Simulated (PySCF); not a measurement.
Field gradients from PBE0/pcSseg-1 densities (PySCF, non-relativistic) at PBE0-D3(BJ)/def2-SVP geometries, isolated species, one conformer each; χzz is the principal value of largest magnitude, with Q(14N) = 0.02044 b, Q(33S) = −0.0678 b. With so small a basis the couplings can be 20 % off.

These 14N couplings (χzz in MHz, η) are listed in rising order: (-5.552, 0.19); (-4.670, 0.42); (-4.390, 0.06); (-4.071, 0.08); (-3.793, 0.12); (-2.787, 0.24). Assign them to: the imine nitrogen of `[H]/N=C\C(=C)C`; N3 (pyridine-type nitrogen) in `[F:1][c:2]1[n:3][cH:4][s:5][n:6]1`; the primary amine nitrogen of `C#C[C@@H](C)N`; the nitrogen bound to a thiocarbonyl carbon of `NC(=S)CF`; the nitrogen bonded to Al and 3 C of `C[N+](C)([AlH3-])CC(F)F`; the nitrogen bonded to B, C and 2 H of `CN->B(C)(C)C`.

-5.552 MHz, η 0.19: the primary amine nitrogen of `C#C[C@@H](C)N`; -4.670 MHz, η 0.42: the imine nitrogen of `[H]/N=C\C(=C)C`; -4.390 MHz, η 0.06: N3 (pyridine-type nitrogen) in `[F:1][c:2]1[n:3][cH:4][s:5][n:6]1`; -4.071 MHz, η 0.08: the nitrogen bonded to Al and 3 C of `C[N+](C)([AlH3-])CC(F)F`; -3.793 MHz, η 0.12: the nitrogen bound to a thiocarbonyl carbon of `NC(=S)CF`; -2.787 MHz, η 0.24: the nitrogen bonded to B, C and 2 H of `CN->B(C)(C)C`.

Question: Rank these 33S sites by the size of the quadrupole coupling, smallest first.
A. The thiocarbonyl sulfur of `NC(=S)CF`
B. The sulfur bonded to As and C of `[H][As]([H])SC`
C. The ring sulfur of `Fc1ncsn1`

Answer: A (35.33 MHz), C (36.76 MHz), B (46.37 MHz).

All sites together:

```tsv
nucleus	site	Vzz (au)	η	χzz (MHz)
14N	the imine nitrogen of [H]/N=C\C(=C)C	-0.972	0.42	-4.670
14N	N3 (pyridine-type nitrogen) in [F:1][c:2]1[n:3][cH:4][s:5][n:6]1	-0.914	0.06	-4.390
14N	the primary amine nitrogen of C#C[C@@H](C)N	-1.156	0.19	-5.552
14N	the nitrogen bound to a thiocarbonyl carbon of NC(=S)CF	-0.790	0.12	-3.793
14N	the nitrogen bonded to Al and 3 C of C[N+](C)([AlH3-])CC(F)F	-0.848	0.08	-4.071
14N	the nitrogen bonded to B, C and 2 H of CN->B(C)(C)C	-0.580	0.24	-2.787
33S	the thiocarbonyl sulfur of NC(=S)CF	-2.218	0.76	35.33
33S	the ring sulfur of Fc1ncsn1	2.307	0.48	-36.76
33S	the sulfur bonded to As and C of [H][As]([H])SC	-2.910	0.53	46.37
```

Run times: 7 timed runs behind this (PBE0/pcSseg-1 NMR shielding; inputs of 7 to 20 atoms) took 4 to 68 s of wall time each (median 9.1 s), on one thread of Arm Neoverse N1 or Intel Xeon Platinum 8259CL (where recorded). Some hosts were shared with other jobs.
